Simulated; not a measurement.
Molecule: BH, net charge 0, singlet state. SMILES: [BH]
Geometry: optimised at B3LYP-D3(BJ)/def2-TZVP.

Quantity: vertical electron affinity (to the doublet state of charge -1; a negative value means that the extra electron is unbound and the number depends on the basis; each state is the SCF solution reached for its spin; the UHF <S^2> is 1.13 for the doublet (pure: 0.75); for the doublet T1 is 0.116; for the singlet the Hartree-Fock reference is unstable and T1 is 0.014), in eV. Correlated levels leave the core frozen; radicals and triplets are spin-unrestricted; no spin-orbit term is included. Non-relativistic. Only the aug- sets hold the full diffuse shells that anions need, so the other rows hang on the basis. Basis-set limits of correlation are two-point, X^-3; Hartree-Fock from the larger set.

```json
[
 {"level": "SVWN5/def2-TZVPD", "program": "unnamed code", "vertical electron affinity (eV)": "0.34"},
 {"level": "PBE0/def2-TZVPD", "program": "unnamed code", "vertical electron affinity (eV)": "0.20"}
]
```

**Question.** Estimate the value at CCSD(T)/CBS(aug-cc-pVTZ,aug-cc-pVQZ) as computed with an electronic-structure code.

**Answer.** 0.06 eV, so PBE0/def2-TZVPD differs from it by 0.14 eV.
